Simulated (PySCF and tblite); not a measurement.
2-fluorophenol, C₆H₅FO, numbered as in [OH:1][c:2]1[cH:3][cH:4][cH:5][cH:6][c:7]1[F:8].

The ensemble was built from 90 distance-geometry starts (ETKDG and KDG, MMFF94s, GFN2-xTB) and rests on PBE0-D3(BJ)/def2-SVP geometries. Energies: PBE0-D3(BJ)/def2-TZVP (IEF-PCM, chloroform), with GFN2-xTB thermal terms (modes under about 100 cm⁻¹ blended into free rotors). Symmetry numbers and mirror images are counted. Conformers within 3 kcal/mol (GFN2-xTB free energy) were kept, 8 at most. Couplings: B3LYP/pcSseg-1 with pcJ-1 on H, F (gas phase; spin-dipole term only for pairs with B, N, F, Si or P). Couplings are for ¹⁹F, ¹H. Codes: tblite and PySCF.

Torsions listed: H1–O1–C2–C3.

| conformer | shape | weight % |
| --- | --- | --- |
| 1 | 180° | 85.0 |
| 2 | 0° | 15.0 |

Task: Give the couplings in each conformer and the averages at 298.15 K (pairs that fast motion interchanges averaged).

Result: 
| coupling | pairs | 1 | 2 | average (Hz) |
| --- | --- | --- | --- | --- |
| ⁴J(H1,F8) | 1 | -7.0 | -1.0 | -6.1 |
| ⁴J(H3,F8) | 1 | 8.8 | 8.4 | 8.7 |
| ⁵J(H4,F8) | 1 | -1.6 | -1.6 | -1.6 |
| ⁴J(H5,F8) | 1 | 4.5 | 3.6 | 4.3 |
| ³J(H6,F8) | 1 | 11.0 | 11.3 | 11.1 |
| ³J(H3,H4) | 1 | 9.1 | 8.7 | 9.0 |
| ⁴J(H3,H5) | 1 | 1.1 | 1.0 | 1.1 |
| ³J(H4,H5) | 1 | 8.3 | 8.4 | 8.4 |
| ⁴J(H4,H6) | 1 | 1.0 | 1.0 | 1.0 |
| ³J(H5,H6) | 1 | 9.1 | 9.0 | 9.1 |

Computed couplings to fluorine can be off by tens of per cent at such levels.

The run behind this (13 atoms in its input) took 3.4 min of wall time on one thread of Arm Neoverse V1. The host was shared, so the time is rough.
